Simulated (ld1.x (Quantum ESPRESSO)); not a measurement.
**Pseudopotential generation for tungsten (W): PAW, PBE, fully relativistic.**

W (Z = 74), PAW, made with ld1.x (Quantum ESPRESSO) 7.5 (PBE, fully relativistic). Core [Xe] 4f14, reference 5d4.5 6s1.5 6p0. Waves: 6s (bound): rcut 2.50, rcutus 2.75 bohr; 6s channel at 1.45 Ry: rcut 2.50, rcutus 2.75 bohr; 6p (bound, empty): rcut 3.35, rcutus 3.60 bohr; 6p channel at 1.15 Ry: rcut 3.35, rcutus 3.60 bohr; 5d (bound): rcut 1.95, rcutus 2.55 bohr; 5d channel at 0.4 Ry: rcut 1.95, rcutus 2.55 bohr. Local part: all-electron potential smoothed inside 3.40 bohr (lloc = -1). Core correction: Bessel-smoothed model core inside 2.00 bohr. Augmentation charge: BESSEL, radius 1.70 bohr.

Open shells are filled in proportion to 2j + 1 (rel_dist='average').

All-electron outer shells of the reference configuration (PBE, scalar-relativistic, ld1.x):

```tsv
shell	level (eV)	outermost node (bohr)	outermost maximum (bohr)
5p	-42.26	0.57	1.09
4f	-32.17	–	0.43
6s	-5.41	1.28	2.67
5d	-3.86	0.63	1.50
6p	-1.24	1.54	3.84
```

Results:

- Largest excitation error: -72 meV (all-electron minus pseudo) for 5d3 6s2 6p1, out of 7 test configurations

The ghost test of this file was not conclusive.

Generation and tests took about 3 s on one core of a shared server CPU.
